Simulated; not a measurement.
Reactions of CH8OSi2 (`C[SiH2]O[SiH3]`).

Program: an electronic-structure code. Geometries: PBE0-D4/def2-TZVP. ΔE: electronic, gas phase. CCSD(T)/CBS adds triple-zeta CCSD(T) − MP2 to the extrapolated MP2 energy (def2 sets, frozen cores). Small cases extrapolate CCSD(T) itself. Open shells (•) are unrestricted, without spin–orbit coupling. Spin–orbit coupling would lower the free atoms: a little for C, O, Si. Bonds to Ga, Ge are less sure, by a few kJ/mol each and by 10 to 20 or more in all where they break to atoms, as the def2 sets lack core-valence functions. Scalar relativity is left out up to krypton. Each species was taken in one conformer, which may not be the lowest.

| reaction | CCSD(T)/CBS(def2) (eV) |
| --- | --- |
| `C[SiH2]O[SiH3]` + `[NH2][GaH][CH2]F` → `C[NH][GaH][CH2]F` + `[SiH3]O[SiH3]` | 0.92 |
| `C[SiH2]O[SiH3]` → CH₄ + `[SiH]O[SiH3]` | 2.01 |
| `C[SiH2]O[SiH3]` + `C=N` → `C=N[SiH2]O[SiH3]` + CH₄ | ? |
| `C[SiH2]O[SiH3]` → C• + 8 H• + O• + 2 Si• | 43.63 |
| `C[SiH2]O[SiH3]` + `OB(O)S` → `C[SiH2]SB(O)O` + `O[SiH3]` | ? |
| `C[SiH2]O[SiH3]` + `O[SiH2][S][GeH3]` → `O[SiH2]S[SiH3]` + `C[SiH2][O][GeH3]` | 0.57 |
| `C[SiH2]O[SiH3]` → `C[SiH2]O` + `[SiH2]` | 3.58 |
| `C[SiH2]O[SiH3]` + `NBOCN` → `C[SiH2]O[SiH2]N` + `BOCN` | 0.33 |
| `C[SiH2]O[SiH3]` → `[CH2]` (triplet) + `[SiH3]O[SiH3]` | 5.03 |
| `C[SiH2]O[SiH3]` + `CC#CBO` → `C[SiH](O)O[SiH3]` + `BC#CC` | ? |

Fill in the missing values. (An estimate is asked.)

Computed: `C[SiH2]O[SiH3]` + `C=N` → `C=N[SiH2]O[SiH3]` + CH₄: -0.54 eV; `C[SiH2]O[SiH3]` + `OB(O)S` → `C[SiH2]SB(O)O` + `O[SiH3]`: +0.43 eV; `C[SiH2]O[SiH3]` + `CC#CBO` → `C[SiH](O)O[SiH3]` + `BC#CC`: +0.20 eV.

Largest T1 diagnostic: 0.014, for `[SiH]O[SiH3]`.

Extrapolated directly: `C[SiH2]O[SiH3]` → C• + 8 H• + O• + 2 Si•; `C[SiH2]O[SiH3]` → `C[SiH2]O` + `[SiH2]`.

Wall-clock times of runs on species here (3 to 14 atoms): PBE0-D4/def2-TZVP relaxation (23 runs), 0.85 s to 3.2 min each on 2 to 4 threads, plus one NVIDIA H100 GPU for 2 of the runs; PBE0-D4/def2-TZVP vibrational analysis (17 runs), 0.9 s to 6.1 min each on 2 to 4 threads. They ran on various AMD EPYC and Arm Neoverse processors (where recorded). Some hosts and some GPUs were shared with other jobs. The program was a development build.
